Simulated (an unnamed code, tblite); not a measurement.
Removing and adding an electron: WSMe4 (C4H12SW). Total charge 0; singlet. Geometry: PBE0-D4/def2-SVP. The unnamed code, gas phase; energy differences of separate SCF runs; the oxidised species was run as a doublet alone; the reduced species was run as a doublet alone.

```xyz
18

W     0.407    0.480    0.235
S     1.698    2.005    0.980
C     1.422   -1.393    0.042
H     2.283   -1.281   -0.636
H     0.755   -2.177   -0.352
H     1.810   -1.712    1.023
C     0.444    0.385   -1.903
H    -0.231   -0.398   -2.285
H     1.468    0.177   -2.251
H     0.139    1.357   -2.322
C    -1.568    1.221   -0.126
H    -1.531    2.041   -0.861
H    -1.987    1.629    0.808
H    -2.235    0.430   -0.503
C    -0.589   -0.557    1.818
H    -1.188    0.152    2.412
H     0.156   -1.010    2.492
H    -1.251   -1.349    1.431
```

In the def2 sets W takes a core potential; there is no spin–orbit coupling. The xTB rows come from tblite. B3LYP takes the VWN-RPA correlation. HOMO above LUMO, or a gap near zero within one spin, warns that the state may not be the lowest or that an electron is smeared out.

(1) Estimate orbital energies and vertical ionisation energies and electron affinities at: GFN1-xTB; GFN2-xTB; PBE-D4/def2-TZVP; PBE-D4/def2-TZVPD; B3LYP-D4/def2-TZVP; B3LYP-D4/def2-TZVPD; PBE0-D4/def2-TZVP; PBE0-D4/def2-TZVPD.

## Answers

(1) 
```tsv
level	−HOMO (eV)	vertical IE (eV)	−LUMO (eV)	vertical EA (eV)	HOMO–LUMO gap (eV)	IE − EA (eV)	remarks
GFN1-xTB	10.91	13.48	9.67	6.91	1.24	6.57	–
GFN2-xTB	10.04	12.48	8.59	6.28	1.45	6.20	–
PBE-D4/def2-TZVP	6.12	8.60	4.18	–	1.94	–	gap within one spin near zero (+1 doublet)
PBE-D4/def2-TZVPD	6.13	–	4.19	1.70	1.94	–	HOMO above zero (-1 doublet)
B3LYP-D4/def2-TZVP	7.04	8.92	3.40	–	3.64	–	–
B3LYP-D4/def2-TZVPD	7.05	–	3.41	1.88	3.65	–	–
PBE0-D4/def2-TZVP	7.26	8.91	3.17	–	4.09	–	–
PBE0-D4/def2-TZVPD	7.26	–	3.17	1.88	4.10	–	–
```

   A HOMO above zero means that the electron is unbound at that level or that self-interaction error raises the level; the energy of removing that electron tells which. Raw xTB energy differences between charge states are shifted by several eV; the methods need an empirical correction for them.

Timing on Intel Xeon Platinum 8581C: PBE-D4/def2-TZVPD single point in the unnamed code (2 runs), 3.6 to 7.5 s each on 4 threads; B3LYP-D4/def2-TZVP single point in the unnamed code (2 runs), 3.7 to 19 s each on 4 threads; PBE0-D4/def2-TZVP single point in the unnamed code (2 runs), 6 to 24 s each on 4 threads. The times give a sense of scale, and aren't a controlled comparison. The hosts were shared, and the unnamed code was a development build.
